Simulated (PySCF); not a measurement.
## Ra⁶²⁺: ionisation energy

Ra⁶²⁺ [Ar] 3d8 [3d3/2^4 3d5/2^4, M_J = 4] → Ra⁶³⁺ [Ar] 3d7 [3d3/2^4 3d5/2^3, M_J = 9/2], as a difference of total energies. Calculation: PySCF 2.14, in an uncontracted even-tempered set (15 s from 20 bohr⁻², ratio 2.8; 13 p from 26 bohr⁻², ratio 2.8; 8 d from 26 bohr⁻², ratio 2.8; 3 f from 91 bohr⁻², ratio 3); the two-component X2C-1e Hamiltonian. Correlated levels: [Ne] frozen; the 72 highest virtual spinors dropped. "Screened" scales the spin-orbit matrix elements by Boettger's factors to mimic the two-electron term; Breit and QED terms are absent.

```csv
method,ionisation energy (eV)
GHF (spin-free),6945.7
GMP2 (spin-free),6946.9
GHF (screened spin-orbit),6884.6
GMP2 (screened spin-orbit),6885.8
```

Breit and QED terms and the two-electron picture change are absent.

The spin-free rows relax to the high-spin LS determinant and lack the spin-orbit shift.

The labels give the starting determinants; with spin-orbit coupling the two ends relaxed to ⟨J²⟩ = 20.00, ⟨L²⟩ = 13.40, ⟨S²⟩ = 1.82 and ⟨J²⟩ = 24.75, ⟨L²⟩ = 16.52, ⟨S²⟩ = 2.49.

For comparison: 6881 ± 15 eV (theoretical estimate listed by NIST; NIST Atomic Spectra Database, ionization energies).
